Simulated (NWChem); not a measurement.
System: AlH4SO2F; SMILES of its parts S.[OH][Al]([OH])[F]

```xyz
9

Al     0.0135     0.6579    -0.0517
F     -1.4755     0.7145    -0.8237
O      1.4133     0.4321    -1.0228
H      2.0518     1.1296    -1.1788
O      0.1834     1.4771     1.4345
H     -0.5613     1.8189     1.9305
S     -0.0697    -1.8380     0.3271
H     -1.0058    -1.9712    -0.6399
H      0.9603    -1.8267    -0.5549
```
Atoms are numbered in this order, from 1.

Results from NWChem. All runs use the structure optimised with PBE0/def2-SVP. Level M06-2X/def2-SVP: energy and gradient on several grids; changes count from the extra-fine grid, which is no exact limit either.

```json
[
 {"grid": "xcoarse", "size of the energy change (μHa)": "20000", "largest change of a gradient component (μHa/bohr)": "3000", "time, medium = 1 (rough)": "about 1"},
 {"grid": "coarse", "size of the energy change (μHa)": "500", "largest change of a gradient component (μHa/bohr)": "600", "time, medium = 1 (rough)": "about 1"},
 {"grid": "medium", "size of the energy change (μHa)": "60", "largest change of a gradient component (μHa/bohr)": "500", "time, medium = 1 (rough)": "about 1"},
 {"grid": "fine", "size of the energy change (μHa)": "< 10", "largest change of a gradient component (μHa/bohr)": "60", "time, medium = 1 (rough)": "about 1"},
 {"grid": "xfine", "size of the energy change (μHa)": "< 10", "largest change of a gradient component (μHa/bohr)": "< 30", "time, medium = 1 (rough)": "2"}
]
```
